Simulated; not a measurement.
Values are calculated unless marked as measured or tabulated.
Rn LXXII, 15 electrons, occupied as [Ne] 3s2 3p3. Code: a radial shooting solver on a logarithmic mesh with Libxc functionals. Model: Dirac Kohn-Sham, PBE, spin-unpolarised, spherical densities, point nucleus; open shells fill j = l - 1/2 first.

Spin-orbit splittings of the eigenvalues, e(l+1/2) - e(l-1/2), with zeta = 2 splitting/(2l+1) and mean radii in bohr:

| shell | occ. | splitting (eV) | zeta (eV) | <r> j=l-1/2 | <r> j=l+1/2 |
|---|---|---|---|---|---|
| 2p | 6 | 2813 | 1875 | 0.05046 | 0.05959 |
| 3p | 3 | 756.0 | 504.0 | 0.1414 | 0.1551 |

Timing: the calculation behind this took 0.08 s of wall time on one thread (processor not recorded).
